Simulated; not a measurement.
All-electron atom: Sm II in [Xe] 4f6 6s1 (the NIST ground configuration). Method: Dirac Kohn-Sham, BLYP, spin-unpolarised, spherical densities, point nucleus; open shells fill j = l - 1/2 first; computed with a radial shooting solver on a logarithmic mesh with Libxc functionals.

Radial electron density D(r) = 4 pi r^2 rho(r):

```
   r/bohr * D(r) (the largest magnitude, 109, reaches the edge; | marks zero)
0.0008115 |*
0.0009448 | *
   0.0011 | *
  0.00128 |  *
 0.001503 |   *
 0.001749 |    *
 0.002036 |     *
 0.002371 |      *
  0.00276 |        *
 0.003213 |          *
  0.00374 |             *
 0.004354 |                *
  0.00511 |                   *
 0.005949 |                       *
 0.006925 |                           *
 0.008062 |                               *
 0.009386 |                                   *
  0.01093 |                                      *
  0.01272 |                                        *
  0.01481 |                                          *
  0.01738 |                                         *
  0.02023 |                                        *
  0.02355 |                                      *
  0.02742 |                                     *
  0.03192 |                                     *
  0.03716 |                                      *
  0.04326 |                                          *
  0.05036 |                                               *
   0.0591 |                                                    *
   0.0688 |                                                      *
  0.08009 |                                                     *
  0.09324 |                                                *
   0.1085 |                                           *
   0.1264 |                                        *
   0.1471 |                                          *
   0.1713 |                                             *
    0.201 |                                               *
    0.234 |                                           *
   0.2724 |                                  *
   0.3171 |                        *
   0.3691 |                   *
   0.4297 |                   *
   0.5003 |                     *
   0.5824 |                     *
   0.6835 |                  *
   0.7957 |            *
   0.9263 |        *
    1.078 |      *
    1.255 |     *
    1.461 |    *
    1.701 |  *
    1.981 | *
    2.324 |*
    2.706 |*
     3.15 *
    3.667 *
    4.269 *
     4.97 *
    5.786 *
    6.736 *
    7.904 *
    9.202 *
    10.71 *
```

D(r) has 4 maxima, at r = 0.0159, 0.0699, 0.196, 0.542 bohr, and minima at 0.0307, 0.129, 0.390 bohr, inside which lie 2.02, 11.22, 29.24 electrons.

Run time: the calculation behind this took 0.19 s of wall time on one thread (processor not recorded).
